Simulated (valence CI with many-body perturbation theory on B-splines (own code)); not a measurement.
**Which ion has this spectrum?**

A relativistic CI+MBPT calculation for an atom or ion with 73 electrons gives these levels (cm⁻¹):

| J | Parity | E | g |
| --- | --- | --- | --- |
| 5/2 | even | 0 | 1.25 |
| 5/2 | even | 203768 | 1.34 |
| 7/2 | even | 231389 | 1.18 |
| 3/2 | even | 235088 | 1.14 |
| 11/2 | even | 238474 | 1.10 |
| 9/2 | even | 248834 | 1.14 |
| 5/2 | even | 256880 | 1.13 |
| 1/2 | even | 265862 | 1.74 |
| 7/2 | even | 266724 | 1.06 |
| 3/2 | even | 308669 | 0.81 |
| 5/2 | even | 432461 | 1.34 |
| 7/2 | even | 454130 | 1.22 |
| 11/2 | even | 458806 | 1.10 |
| 9/2 | even | 461693 | 1.15 |

The energies are calculated, and their last digits are not significant.

Problem. Which is it?
A. Hs35+
B. Bh34+
C. Mt36+
D. Db32+

Solution. B. Bh34+, ground level (5d3/2^4 5d5/2) J=5/2.

The calculation behind this took 5.2 min of wall time on one thread of Arm Neoverse V2. The host was shared, so the time is rough.
